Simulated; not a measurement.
Consider the formal hydrolysis of a Ge–F bond: `C[O][GeH]([OH])[F]` + H₂O → `C[O][GeH]([OH])[OH]` + H–F.

Computed with an electronic-structure code on PBE0-D4/def2-TZVP structures; ΔE is electronic, products minus reactants. CCSD(T)/CBS adds triple-zeta CCSD(T) − MP2 to the extrapolated MP2 energy (def2 sets, frozen cores). This one scheme is used for every species. Functionals use def2-TZVPP. For Ge outer-core shells are correlated without core-valence functions, which leaves a few kJ/mol of doubt a bond. Scalar relativity is left out up to krypton. Each species was taken in one conformer, which may not be the lowest.

`C[O][GeH]([OH])[F]`:

Z-matrix (Å, degrees):
```
C
O 1 1.416
H 1 1.095 2 111.7
H 1 1.095 2 111.3 3 122.1
H 1 1.091 2 107.5 3 -119.1
Ge 2 1.746 1 120.6 3 -51.8
F 6 1.738 2 109.0 1 -65.2
O 6 1.758 2 110.5 1 48.8
H 6 1.520 2 108.4 1 174.9
H 8 0.961 6 112.0 2 -118.6
```

H₂O:

```xyz
3

O    -0.231   -0.257   -0.178
H    -0.356    0.692   -0.110
H     0.588   -0.435    0.289
```

`C[O][GeH]([OH])[OH]`:

Z-matrix (Å, degrees):
```
C
O 1 1.411
H 1 1.097 2 112.0
H 1 1.092 2 107.9 3 118.8
H 1 1.096 2 111.8 3 -122.0
Ge 2 1.769 1 120.1 3 59.4
O 6 1.763 2 111.7 1 63.0
O 6 1.761 2 102.8 1 -180.0
H 6 1.529 2 112.7 1 -56.2
H 7 0.961 6 112.3 2 73.3
H 8 0.961 6 110.6 2 8.2
```

H–F:

Cartesian coordinates in Å:
```
F -0.300 0.031 -0.347
H 0.300 -0.031 0.347
```

| level | ΔE (kcal/mol) |
| --- | --- |
| PBE-D4 | 8.0 |
| ωB97X-V | 8.6 |
| HF/def2-TZVPP | 9.5 |
| SCS-MP2/def2-TZVPP | 7.4 |
| CCSD/def2-TZVPP | 7.4 |
| CCSD(T)/def2-TZVPP | 7.1 |
| SCS-MP2/def2-QZVPP | 7.7 |
| HF/CBS(def2) | 10.0 |

**Question.** What does CCSD(T)/CBS give? (Best estimate.)

**Answer.** The calculation gave: +7.3 kcal/mol. The listed levels differ from it by 0.7, 1.3, 2.2, 0.1, 0.1, -0.2, 0.4, 2.7 kcal/mol.

Largest T1 diagnostic among the species: 0.012.

In def2-TZVPP, CCSD(T) changes the Hartree–Fock value by −2.4 kcal/mol (the triples alone add −0.3 kcal/mol) and MP2 changes it by −2.8 kcal/mol.

CCSD(T)/CBS has its own doubt, a few kJ/mol and more with outer-core shells, so smaller differences from it don't rank the levels.

Wall times of runs on species here (2 to 11 atoms): CCSD(T)/def2-QZVPP single point (2 runs), 0.75 to 1.4 s each on 2 threads; PBE-D4/def2-TZVPP single point (4 runs), 0.2 to 3.1 s each on 2 to 4 threads; wB97X-V/def2-TZVPP single point (4 runs), 0.4 to 9.5 s each on 2 to 4 threads; PBE0-D4/def2-TZVP relaxation (4 runs), 0.76 to 46 s each on 2 to 4 threads, plus one NVIDIA H100 GPU for one of the runs. They ran on AMD EPYC 7R13 or Arm Neoverse V1 (where recorded). Some hosts and some GPUs were shared, so the times are rough. The program was a development build.
